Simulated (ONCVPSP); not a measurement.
Scattering properties, ONCV potential for Sn (Z = 50)

ONCVPSP 4.0.1 input, shortened (lines: element, Z, core and valence counts, functional; n l f; lmax; l rc ep ncon nbas qcut; lloc lpopt rc5 dvloc0; l nproj debl; icmod fcfact rcfact), PBE, scalar-relativistic:

```
  Sn 50.00    9    2        4      upf
    1    0    2.00
    2    0    2.00
    2    1    6.00
    3    0    2.00
    3    1    6.00
    3    2   10.00
    4    0    2.00
    4    1    6.00
    4    2   10.00
    5    0    2.00
    5    1    2.00
    2
    0    2.05    0.00    4    7    3.30
    1    2.35    0.00    4    7    3.40
    2    2.40    0.17    4    7    4.30
    4    5    1.35    0.00
    0    1    1.10
    1    1    3.00
    2    1    1.50
    0    0.00    0.00
```

The phase is arctan(r·R′/R) of the radial function R(r), unwrapped; energies in Ha, scanned from -2 to 5 Ha. A pole is an energy at which the radial function vanishes at the test radius. The pseudo phase is shifted by a multiple of π to meet the all-electron one at the reference energy, and phase errors are pseudo minus all-electron; the curves can meet again beyond the range given. Levels narrower than the energy grid can be missing from the lists of poles.

```json
{"channel": "s", "radius (bohr)": "2.08", "reference energy (Ha)": "-0.39", "poles, all-electron": "1.50", "poles, pseudo": "1.30", "unbroken range about the reference energy with phases within 0.05 rad": "below 1.7", "phase error 1 Ha above the reference energy (rad)": "-0.010"}
{"channel": "p", "radius (bohr)": "2.39", "reference energy (Ha)": "-0.14", "poles, all-electron": "1.36", "poles, pseudo": "-0.32, 1.43", "unbroken range about the reference energy with phases within 0.05 rad": "-0.3 to 3.1", "phase error 1 Ha above the reference energy (rad)": "+0.011"}
{"channel": "d", "radius (bohr)": "2.43", "reference energy (Ha)": "0.17", "poles, all-electron": "-0.89, 2.52", "poles, pseudo": "0.66, 3.37", "unbroken range about the reference energy with phases within 0.05 rad": "-0.2 to 0.3", "phase error 1 Ha above the reference energy (rad)": "-2.269"}
```

Note: ghosts flagged at negative energy: s at -115.8 eV, p at -8.8 eV; no localised positive-energy state flagged. A true bound ghost makes a file unfit for plane-wave use.

Phases in the s channel:

```
E (Ha)  all-electron  pseudo
 -1.98         1.109   1.102
 -1.80         1.054   1.045
 -1.62         0.979   0.969
 -1.44         0.875   0.865
 -1.26         0.726   0.714
 -1.08         0.501   0.489
 -0.90         0.174   0.164
 -0.72        -0.232  -0.237
 -0.54        -0.610  -0.611
 -0.36        -0.887  -0.887
 -0.18        -1.073  -1.074
  0.00        -1.200  -1.202
  0.18        -1.289  -1.294
  0.36        -1.356  -1.363
  0.54        -1.408  -1.417
  0.72        -1.449  -1.461
  0.90        -1.484  -1.499
  1.08        -1.514  -1.533
  1.26        -1.540  -1.565
  1.44        -1.564  -1.595
  1.62        -1.586  -1.627
  1.80        -1.607  -1.661
  1.98        -1.628  -1.700
  2.16        -1.648  -1.748
  2.34        -1.670  -1.815
  2.52        -1.692  -1.920
  2.70        -1.717  -2.113
  2.88        -1.745  -2.564
  3.06        -1.778  -3.459
  3.24        -1.817  -4.067
  3.42        -1.867  -4.317
  3.60        -1.931  -4.440
  3.78        -2.022  -4.513
  3.96        -2.156  -4.563
  4.14        -2.371  -4.599
  4.32        -2.722  -4.628
  4.50        -3.216  -4.652
  4.68        -3.680  -4.672
  4.86        -3.987  -4.690
```

Timing: the ONCVPSP run behind this took 3.6 s of wall time on one thread (processor not recorded).
